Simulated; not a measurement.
The fermium ion Fm3+, configuration [Rn] 5f11. All-electron calculation, scalar-relativistic Kohn-Sham, exchange-only B88, spin-polarised, spherical densities, finite nucleus; open shells are filled with parallel spins first (spin-orbit coupling, left out, can overturn this in heavy ions); Fermi nuclear charge, rms radius 5.89 fm (estimated from 0.836 A^(1/3) + 0.57 fm). Program: a radial shooting solver on a logarithmic mesh with Libxc functionals.

Unscreened Slater integrals over Kohn-Sham orbitals (eV). They are taken over the spin-up orbitals.

F0(5f,5f): 23.430
F2(5f,5f): 11.623
F4(5f,5f): 7.5915
F6(5f,5f): 5.5760
F0(5f,6p): 18.070
F2(5f,6p): 7.8010
G2(5f,6p): 4.8921
G4(5f,6p): 3.6418
F0(5f,6s): 21.079
G3(5f,6s): 6.4161
F0(6p,6p): 15.827
F2(6p,6p): 8.6649
F0(6p,6s): 17.385
G1(6p,6s): 10.599
F0(6s,6s): 19.776

Derived for the open shells (J is the average intra-shell exchange parameter used in DFT+U). 5f: F4/F2 = 0.653, F6/F2 = 0.480, J = (286 F2 + 195 F4 + 250 F6)/6435 = 0.9632 eV.

Timing: the run behind this took 0.42 s of wall time on one thread (processor not recorded).
